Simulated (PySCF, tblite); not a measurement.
Isomers of C3H8O3SSi. Computed values, GFN2-xTB/tblite, gas phase, harmonic and unscaled. Errors from tens to a few hundred cm⁻¹ against measured bands are possible. Modes of hydrogen on silicon and sulfur can be 10 to 20 % off. One conformer each.

Electronic energies: PBE0/pcSseg-1 single points on the GFN2-xTB geometries (PySCF, gas phase).

```
                 SMILES  electronic energy, lowest = 0 (kcal/mol)
      CO[Si@@H](OC=O)SC                                      36.6
C[S@@](=O)CC(=O)O[SiH3]                                     112.0
       COCOC(=S)O[SiH3]                                     102.1
  O=S(=O)(O)C1C[SiH2]C1                                     156.3
   CC(=O)O[Si@@](C)(O)S                                       0.0
```

Problem. How do GFN2-xTB zero-point energies change the relative energies?

Solution. 
| SMILES | ZPE (kcal/mol) | of it from modes above 1550 cm⁻¹ | electronic (kcal/mol) | with ZPE, lowest = 0 (kcal/mol) | lowest mode (cm⁻¹) | rings |
| --- | --- | --- | --- | --- | --- | --- |
| CC(=O)O[Si@@](C)(O)S | 69.1 | 37.3 | 0.0 | 0.0 | 24 | 0 |
| CO[Si@@H](OC=O)SC | 70.4 | 35.8 | 36.6 | 37.9 | 44 | 0 |
| COCOC(=S)O[SiH3] | 67.8 | 31.0 | 102.1 | 100.8 | 26 | 0 |
| C[S@@](=O)CC(=O)O[SiH3] | 66.4 | 34.2 | 112.0 | 109.3 | 11 | 0 |
| O=S(=O)(O)C1C[SiH2]C1 | 69.1 | 33.2 | 156.3 | 156.3 | 73 | 1 |

The zero-point energies span 4.0 kcal/mol, from `C[S@@](=O)CC(=O)O[SiH3]` to `CO[Si@@H](OC=O)SC`. The order is unchanged.

Problem. And how do the electronic energies of GFN2-xTB itself compare?

Solution. `CC(=O)O[Si@@](C)(O)S` 0.0; `CO[Si@@H](OC=O)SC` 10.4; `COCOC(=S)O[SiH3]` 44.5; `C[S@@](=O)CC(=O)O[SiH3]` 52.8; `O=S(=O)(O)C1C[SiH2]C1` 86.2 kcal/mol, lowest = 0. Against the energies above, taken from the same isomer `CC(=O)O[Si@@](C)(O)S`, the largest difference is 70.1 kcal/mol.

Problem. What do entropy and thermal enthalpy add at 298.15 K and 1 bar (rigid rotor, harmonic oscillator, one conformer each)?

Solution. 
| SMILES | point group | symmetry number | S (cal/(mol K)) | H − H(0) (kcal/mol) | ZPE + H − H(0) − TS (kcal/mol) |
| --- | --- | --- | --- | --- | --- |
| CO[Si@@H](OC=O)SC | C1 | 1 | 108.6 | 7.93 | 45.9 |
| COCOC(=S)O[SiH3] | C1 | 1 | 105.5 | 7.38 | 43.7 |
| O=S(=O)(O)C1C[SiH2]C1 | C1 | 1 | 94.3 | 6.59 | 47.6 |

Not tabulated: `CC(=O)O[Si@@](C)(O)S` (lowest mode only 24 cm⁻¹); `C[S@@](=O)CC(=O)O[SiH3]` (lowest mode only 11 cm⁻¹).

Wall times with 16 atoms in the input: PBE0/pcSseg-1 NMR shielding in PySCF (5 runs), 25 to 56 s each. They ran on one thread of various Arm Neoverse and Intel Xeon processors. Each time covers all that its run computed. The hosts were shared with other jobs, which can slow a run.
